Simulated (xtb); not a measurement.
Input for xtb:
```
$ xtb mol.xyz --gfn 2 --chrg -1 --opt vtight --json

# file mol.xyz
3

N      1.15361730     0.06576725    -0.01396439
C      0.01299564    -0.02632767    -0.01031076
O     -1.21014429    -0.04658061    -0.01333587
```

**Question.** What does this run give for the total energy at the end of the optimisation, HOMO-LUMO gap?

**Answer.** 
- total energy at the end of the optimisation = -9.3329 Eh
- HOMO-LUMO gap = 7.03 eV
